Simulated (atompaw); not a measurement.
# cadmium (Cd) PAW (atompaw): all-electron and pseudo phase curves

atompaw 4.2.0.5 input, output lines left out:

```
Cd 48
GGA-PBE scalarrelativistic loggrid 1500 logderivrange -10 5 376
5 5 4 0 0 0
5 0 1.5
5 1 0.5
0 0 0
c
c
c
v
v
c
c
v
v
c
v
2
1.80 1.75 1.65 1.05
n
n
y
-0.15
n
bloechl sinc
3 0.5 troulliermartins
```

The phase is arctan(r·u′/u) with u = r·R(r), unwrapped; energies in Ry, scanned from -10 to 5 Ry. A pole is an energy at which the radial function vanishes at the test radius. The pseudo phase is shifted by a multiple of π to meet the all-electron one at the reference energy, and phase errors are pseudo minus all-electron; the curves can meet again beyond the range given. Levels narrower than the energy grid can be missing from the lists of poles.

```tsv
channel	radius (bohr)	reference energy (Ry)	poles, all-electron	poles, pseudo	unbroken range about the reference energy with phases within 0.05 rad	phase error 1 Ry above the reference energy (rad)
s	1.81	-0.47	-7.67	-7.67	below 3.2	-0.008
p	1.81	-0.12	-4.62	-4.62	the whole range	-0.001
d	1.81	-0.94	0.12	0.12, 3.15	below 2.3	-0.000
```

Phases in the d channel:

| E (Ry) | all-electron | pseudo |
| --- | --- | --- |
| -10.00 | 1.392 | 1.390 |
| -9.76 | 1.389 | 1.388 |
| -9.52 | 1.387 | 1.385 |
| -9.28 | 1.384 | 1.383 |
| -9.04 | 1.381 | 1.380 |
| -8.80 | 1.379 | 1.377 |
| -8.56 | 1.376 | 1.374 |
| -8.32 | 1.373 | 1.371 |
| -8.08 | 1.369 | 1.368 |
| -7.84 | 1.366 | 1.364 |
| -7.60 | 1.362 | 1.360 |
| -7.36 | 1.358 | 1.357 |
| -7.12 | 1.354 | 1.352 |
| -6.88 | 1.350 | 1.348 |
| -6.64 | 1.345 | 1.343 |
| -6.40 | 1.340 | 1.338 |
| -6.16 | 1.335 | 1.333 |
| -5.92 | 1.329 | 1.327 |
| -5.68 | 1.322 | 1.321 |
| -5.44 | 1.315 | 1.314 |
| -5.20 | 1.308 | 1.306 |
| -4.96 | 1.299 | 1.298 |
| -4.72 | 1.290 | 1.288 |
| -4.48 | 1.279 | 1.278 |
| -4.24 | 1.267 | 1.266 |
| -4.00 | 1.254 | 1.252 |
| -3.76 | 1.238 | 1.236 |
| -3.52 | 1.219 | 1.217 |
| -3.28 | 1.196 | 1.194 |
| -3.04 | 1.167 | 1.166 |
| -2.80 | 1.131 | 1.129 |
| -2.56 | 1.082 | 1.081 |
| -2.32 | 1.014 | 1.013 |
| -2.08 | 0.912 | 0.910 |
| -1.84 | 0.742 | 0.741 |
| -1.60 | 0.434 | 0.433 |
| -1.36 | -0.108 | -0.109 |
| -1.12 | -0.715 | -0.715 |
| -0.88 | -1.096 | -1.096 |
| -0.64 | -1.303 | -1.303 |
| -0.40 | -1.425 | -1.425 |
| -0.16 | -1.506 | -1.506 |
| 0.08 | -1.563 | -1.563 |
| 0.32 | -1.607 | -1.607 |
| 0.56 | -1.642 | -1.643 |
| 0.80 | -1.672 | -1.673 |
| 1.04 | -1.699 | -1.701 |
| 1.28 | -1.723 | -1.727 |
| 1.52 | -1.746 | -1.753 |
| 1.76 | -1.769 | -1.780 |
| 2.00 | -1.791 | -1.812 |
| 2.24 | -1.814 | -1.854 |
| 2.48 | -1.838 | -1.925 |
| 2.72 | -1.864 | -2.132 |
| 2.96 | -1.892 | -4.132 |
| 3.20 | -1.923 | -4.754 |
| 3.44 | -1.958 | -4.864 |
| 3.68 | -1.998 | -4.919 |
| 3.92 | -2.045 | -4.958 |
| 4.16 | -2.102 | -4.992 |
| 4.40 | -2.171 | -5.024 |
| 4.64 | -2.258 | -5.056 |
| 4.88 | -2.368 | -5.089 |

Cost: the atompaw run behind this took 2.7 s of wall time on one thread (processor not recorded).
